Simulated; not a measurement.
Problem. These are the eigenvalues of the occupied orbitals of an atom or ion with whole-number occupations (hartree). Method: scalar-relativistic Kohn-Sham, LDA (Slater exchange, Perdew-Wang correlation), spin-unpolarised, spherical densities, point nucleus; computed with a radial shooting solver on a logarithmic mesh with Libxc functionals.

1s: -6125.206
2s: -1222.065
2p: -950.2949
3s: -329.3309
3p: -256.3002
3d: -207.5566
4s: -97.86312
4p: -74.19291
4d: -55.62267
4f: -37.61270
5s: -30.90309
5p: -23.03512
5d: -16.30273
6s: -11.58158
5f: -9.93595
6p: -9.12206

Which element is it, and in what charge state? The configuration may be excited.

Solution. Z = 106, seaborgium, charge +13: Sg13+ in [Rn] 5f7. The list shows which subshells hold electrons but not how many an open one holds; the 1s level, -6125.2 hartree, gives Z - s = 110.7 by -(Z - s)^2/2, which with screening and relativity narrows Z to a few neighbours, and the depths of the outer levels then fix element, charge and occupations together.

The run behind this needed 0.18 s of wall time on one thread (processor not recorded).
